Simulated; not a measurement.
Geometry optimisation, DFT PBE-D3(BJ), scalar-relativistic, plane waves, PAW.

Input file:

```yaml
crystal:
  lattice:
    - [7.398, 0.0, 0.0]
    - [-3.699, 6.406856, 0.0]
    - [0.0, 0.0, 12.0]
  atoms:
    - { symbol: C, position: [0.0, 0.0, 0.0833333] }
    - { symbol: C, position: [0.2222222, 0.1111111, 0.0833333] }
    - { symbol: C, position: [0.0, 0.3333333, 0.0833333] }
    - { symbol: C, position: [0.2222222, 0.4444444, 0.0833333] }
    - { symbol: C, position: [0.0, 0.6666667, 0.0833333] }
    - { symbol: C, position: [0.2222222, 0.7777778, 0.0833333] }
    - { symbol: C, position: [0.3333333, 0.0, 0.0833333] }
    - { symbol: C, position: [0.5555556, 0.1111111, 0.0833333] }
    - { symbol: C, position: [0.3333333, 0.3333333, 0.0833333] }
    - { symbol: C, position: [0.5555556, 0.4444444, 0.0833333] }
    - { symbol: C, position: [0.3333333, 0.6666667, 0.0833333] }
    - { symbol: C, position: [0.5555556, 0.7777778, 0.0833333] }
    - { symbol: C, position: [0.6666667, 0.0, 0.0833333] }
    - { symbol: C, position: [0.8888889, 0.1111111, 0.0833333] }
    - { symbol: C, position: [0.6666667, 0.3333333, 0.0833333] }
    - { symbol: C, position: [0.8888889, 0.4444444, 0.0833333] }
    - { symbol: C, position: [0.6666667, 0.6666667, 0.0833333] }
    - { symbol: C, position: [0.8888889, 0.7777778, 0.0833333] }
    - { symbol: B, position: [0.5570681, 0.4491291, 0.275] }
    - { symbol: Cl, position: [0.4990445, 0.1903492, 0.29675] }
    - { symbol: Cl, position: [0.8158412, 0.6498834, 0.29675] }
    - { symbol: Cl, position: [0.3563185, 0.5071548, 0.29675] }
basis:
  ecutwfc: 420.0
kpoints:
  mp_grid: { grid: [2, 2, 1] }
hamiltonian:
  xc: pbe
  dispersion: d3bj
  pseudopotentials: { kind: paw, paw: { folder: soft_1 } }
scf:
  occupations: { method: gaussian, width: 0.02 }
  lower_state_search: "off"
relax:
  f_tol: 0.03
  max_steps: 60
  adjacent_minimum: "off"
```

Command:

```bash
$ dft run input.yaml --threads 1 --pin off --max-ram 3072MiB --backend cpu --events-out ev --progress --plain --runs-dir out
```

Where does it end, and by what steps?

The run converged. Limits of this set-up: coarse k mesh, slab without dipole correction. After 15 steps the energy has fallen by 1.685 eV; B19 moved furthest, 0.97 Å.

```
step  energy less start (eV)  largest force component (eV/Å)  accepted
   0                  0.0000                           1.603       yes
   1                 -0.8700                           1.263       yes
   2                 -1.1931                           0.879       yes
   3                 -1.4186                           0.586       yes
   4                 -1.5927                           0.549       yes
   5                 -1.6249                           0.739       yes
   6                 -1.6536                           0.444       yes
   7                 -1.6609                           0.415       yes
   8                 -1.4508                           1.733        no
   9                 -1.6832                           0.142       yes
  10                 -1.6848                           0.066       yes
  11                 -1.6839                           0.121        no
  12                 -1.6851                           0.032       yes
  13                 -1.6788                           0.372        no
  14                 -1.6844                           0.107        no
  15                 -1.6853                           0.013       yes
```

```xyz
22
Lattice="7.3980 0.0000 0.0000 -3.6990 6.4069 0.0000 0.0000 0.0000 12.0000" Properties=species:S:1:pos:R:3
C 0.015 -0.015 0.828
C 1.246 0.695 0.827
C -1.232 2.125 0.827
C 0.015 2.845 0.825
C -2.453 4.271 0.825
C -1.232 4.976 0.825
C 2.467 -0.010 0.825
C 3.714 0.710 0.824
C 1.245 2.135 0.826
C 2.467 2.840 0.828
C 0.015 4.256 0.825
C 1.246 4.966 0.826
C 4.945 0.000 0.827
C 6.166 0.705 0.829
C 3.715 2.120 0.825
C 4.945 2.831 0.826
C 2.467 4.262 0.826
C 3.714 4.981 0.825
B 2.415 2.916 4.270
Cl 2.799 1.211 4.277
Cl 3.701 4.100 4.287
Cl 0.748 3.437 4.278
```

Whether the end is a true minimum wasn't checked by a vibrational analysis.

Run time: 120 s on 1 thread of Arm Neoverse V2, with other jobs on the host, peak memory 0.68 GiB.
